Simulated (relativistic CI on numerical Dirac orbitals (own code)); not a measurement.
# Slater and spin-orbit integrals, Ra³⁸⁺

Computed by Dirac-Coulomb-Breit CI, orbitals from a KLI potential per configuration, QED by a radiative potential, unscaled Slater integrals (own radial code, finite nucleus).

Slater integrals F^k, G^k are unscaled and averaged over j, outside the closed core [Ar] 3d10; ζ comes from projecting the Hamiltonian with its Breit term on Σ l·s of the shell.

- 4s²4p⁶4d¹⁰4f⁴: F^2(4f,4f) = 320610, F^4(4f,4f) = 209710, F^6(4f,4f) = 153600, ζ(4f) = 24768 cm⁻¹; <r>(4f) = 0.3297, <r^2>(4f) = 0.1239 (bohr units).
- 4s²4p⁶4d¹⁰4f³5s: F^2(4f,4f) = 323140, F^4(4f,4f) = 211460, F^6(4f,4f) = 154920, ζ(4f) = 25220, G^3(4f,5s) = 41863 cm⁻¹; <r>(4f) = 0.3275, <r^2>(4f) = 0.1222, <r>(5s) = 0.5931, <r^2>(5s) = 0.3926 (bohr units).
- 4s²4p⁵4d¹⁰4f⁵: ζ(4p) = 1.0937e+06, F^2(4f,4f) = 320100, F^4(4f,4f) = 209350, F^6(4f,4f) = 153330, F^2(4p,4f) = 293100, G^2(4p,4f) = 235230, G^4(4p,4f) = 171800, ζ(4f) = 24510 cm⁻¹; <r>(4p) = 0.345, <r^2>(4p) = 0.1351, <r>(4f) = 0.3302, <r^2>(4f) = 0.1243 (bohr units).

Averages of the first 10 configurations, taken without configuration mixing, which lowers the lowest level and can move excited configurations by several eV; other configurations of the list can lie among them:

| Configuration | Parity | States | Average energy above the lowest level (eV) |
| --- | --- | --- | --- |
| 4s²4p⁶4d¹⁰4f⁴ | even | 1001 | 34.5 |
| 4s²4p⁶4d¹⁰4f³5s | odd | 728 | 332.0 |
| 4s²4p⁵4d¹⁰4f⁵ | even | 12012 | 682.0 |
| 4s²4p⁶4d¹⁰4f²5s² | even | 91 | 643.9 |
| 4s²4p⁶4d¹⁰4f²5s5p | odd | 1092 | 756.7 |
| 4s4p⁶4d¹⁰4f⁵ | odd | 4004 | 969.4 |
| 4s²4p⁶4d¹⁰4f³5d | odd | 3640 | 586.5 |
| 4s²4p⁶4d¹⁰4f²5p² | even | 1365 | 876.8 |
| 4s²4p⁶4d⁹4f³5s² | odd | 3640 | 949.1 |
| 4s²4p⁶4d¹⁰4f³6s | odd | 728 | 835.1 |

Run time: the calculation behind this took 3.8 s of wall time on one thread (processor not recorded).
